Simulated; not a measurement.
Geometry optimisation, DFT LDA, scalar-relativistic, plane waves, PAW.

Input:

```yaml
accuracy: low
crystal:
  lattice:
    - [6.69656, 0.0, 0.0]
    - [0.0, 6.69656, 0.0]
    - [0.0, 0.0, 6.69656]
  atoms:
    - { symbol: O, position: [0.5875445, 0.7899423, 0.774925] }
    - { symbol: H, position: [0.7132563, 0.7408817, 0.8269754] }
    - { symbol: H, position: [0.547483, 0.6890457, 0.67935] }
    - { symbol: O, position: [0.3347725, 0.3744103, 0.7672789] }
    - { symbol: H, position: [0.4031927, 0.2470205, 0.7704633] }
    - { symbol: H, position: [0.2107696, 0.3492885, 0.8373633] }
    - { symbol: O, position: [0.464635, 0.8316827, 0.2691605] }
    - { symbol: H, position: [0.4266952, 0.9124265, 0.1553157] }
    - { symbol: H, position: [0.513459, 0.7089271, 0.2102799] }
    - { symbol: O, position: [0.9500981, 0.0441419, 0.6987731] }
    - { symbol: H, position: [1.0243284, 0.1013629, 0.5886131] }
    - { symbol: H, position: [0.8961875, 0.1590723, 0.768086] }
    - { symbol: O, position: [0.6511558, 0.2036507, 0.1727602] }
    - { symbol: H, position: [0.635285, 0.2413335, 0.3114965] }
    - { symbol: H, position: [0.7797947, 0.2586481, 0.1360594] }
    - { symbol: O, position: [0.3270932, 0.3679912, 0.3756495] }
    - { symbol: H, position: [0.3020166, 0.3467894, 0.2347904] }
    - { symbol: H, position: [0.2672324, 0.2528759, 0.4395618] }
    - { symbol: Cl, position: [0.1269957, 0.7397157, 0.0501851] }
    - { symbol: H, position: [0.2999047, 0.6637016, 0.0208818] }
basis:
  ecutwfc: 420.0
kpoints:
  mp_grid: { grid: [1, 1, 1] }
hamiltonian:
  xc: lda
scf:
  occupations: { method: fermi_dirac, width: 0.02 }
  lower_state_search: "off"
relax:
  f_tol: 0.3
  max_steps: 15
  adjacent_minimum: "off"
```

Launched with:

```bash
$ dft run input.yaml --threads 1 --pin off --max-ram 3072MiB --backend cpu --events-out ev --progress --plain --runs-dir out
```

Problem. Where does it end, and by what steps?

Solution. It did not converge within its limit. Limits of this set-up: coarse k mesh, low accuracy level. After 14 steps the energy has fallen by 3.873 eV; H2 moved furthest, 1.46 Å.

```json
{"step": "0", "energy less start (eV)": "0.0000", "largest force component (eV/Å)": "1.183", "accepted": "yes"}
{"step": "1", "energy less start (eV)": "-0.3930", "largest force component (eV/Å)": "0.820", "accepted": "yes"}
{"step": "2", "energy less start (eV)": "-0.6016", "largest force component (eV/Å)": "2.707", "accepted": "yes"}
{"step": "3", "energy less start (eV)": "-1.0624", "largest force component (eV/Å)": "1.437", "accepted": "yes"}
{"step": "4", "energy less start (eV)": "-1.4307", "largest force component (eV/Å)": "1.367", "accepted": "yes"}
{"step": "5", "energy less start (eV)": "-1.7601", "largest force component (eV/Å)": "1.066", "accepted": "yes"}
{"step": "6", "energy less start (eV)": "-2.1050", "largest force component (eV/Å)": "1.190", "accepted": "yes"}
{"step": "7", "energy less start (eV)": "-2.3645", "largest force component (eV/Å)": "1.549", "accepted": "yes"}
{"step": "8", "energy less start (eV)": "-2.6187", "largest force component (eV/Å)": "1.410", "accepted": "yes"}
{"step": "9", "energy less start (eV)": "-2.8835", "largest force component (eV/Å)": "0.799", "accepted": "yes"}
{"step": "10", "energy less start (eV)": "-3.1349", "largest force component (eV/Å)": "0.754", "accepted": "yes"}
{"step": "11", "energy less start (eV)": "-3.3814", "largest force component (eV/Å)": "0.689", "accepted": "yes"}
{"step": "12", "energy less start (eV)": "-3.5464", "largest force component (eV/Å)": "0.873", "accepted": "yes"}
{"step": "13", "energy less start (eV)": "-3.6988", "largest force component (eV/Å)": "0.832", "accepted": "yes"}
{"step": "14", "energy less start (eV)": "-3.8732", "largest force component (eV/Å)": "0.641", "accepted": "yes"}
```

```xyz
20
Lattice="6.6966 0.0000 0.0000 0.0000 6.6966 0.0000 0.0000 0.0000 6.6966" Properties=species:S:1:pos:R:3
O 3.416 5.219 5.223
H 3.765 5.995 5.732
H 3.436 5.446 4.198
O 2.228 1.678 4.559
H 2.732 1.660 5.406
H 1.288 1.548 4.847
O 3.689 5.470 2.752
H 3.647 6.142 2.017
H 3.492 4.568 2.394
O 6.336 0.867 5.275
H 6.371 0.034 4.754
H 5.650 1.426 4.866
O 3.870 0.737 0.721
H 3.552 1.533 1.287
H 4.829 0.870 0.584
O 3.002 2.734 2.213
H 2.269 3.123 1.660
H 2.637 2.397 3.091
Cl 1.367 4.202 0.105
H 2.483 4.774 -0.827
```

Time of the run: 20 s on 1 CPU thread of a shared host.
